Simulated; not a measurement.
`F[SiH2][CH2][SnH2][F]` and `C=CC[SiH2]F` differ in one atom or group.

PBE0-D4/def2-TZVP geometries, multiplicity 1. Each molecule was computed in one conformer, which needn't be the lowest.

Elements past krypton have def2 core potentials.

| property | `F[SiH2][CH2][SnH2][F]` |
| --- | --- |
| HOMO energy (PBE0/def2-TZVPP) / eV | -8.82 |
| LUMO energy (PBE0/def2-TZVPP) / eV | -0.84 |
| HOMO energy (PBE/def2-TZVPP) / eV | -7.50 |
| HOMO–LUMO gap (ωB97M-V/def2-TZVPP) / eV | 11.66 |
| HOMO energy (B3LYP/def2-TZVPP) / eV | -8.59 |
| LUMO energy (PBE/def2-TZVPP) / eV | -1.61 |

Q: What does the change do to each property? (An estimate is asked.)

A: the program gave:
| property | `C=CC[SiH2]F` | shift |
| --- | --- | --- |
| HOMO energy (PBE0/def2-TZVPP) / eV | -7.41 | 1.41 |
| LUMO energy (PBE0/def2-TZVPP) / eV | -0.21 | 0.63 |
| HOMO energy (PBE/def2-TZVPP) / eV | -6.30 | 1.20 |
| HOMO–LUMO gap (ωB97M-V/def2-TZVPP) / eV | 11.40 | -0.26 |
| HOMO energy (B3LYP/def2-TZVPP) / eV | -7.20 | 1.39 |
| LUMO energy (PBE/def2-TZVPP) / eV | -1.19 | 0.42 |

With PBE0 the HOMO rises by 1.41 eV and the LUMO rises by 0.63 eV, so the gap narrows by about 0.78 eV. PBE moves the HOMO by 1.20 eV and ωB97M-V by 1.36 eV.

B3LYP here is the variant with VWN-RPA as its local correlation; programs differ in this.

Positive LUMOs are unbound, so they and the gaps depend on the basis.

Wall times of runs on species here (11 to 12 atoms): PBE0-D4/def2-TZVPP single point (2 runs), 4.6 to 6 s each on 2 threads; PBE0-D4/def2-TZVP vibrational analysis, 81 s on one NVIDIA H100 GPU, with 2 threads. The processor was AMD EPYC 7R13. The hosts and some GPUs were shared, so the times are rough. The program was a development build.
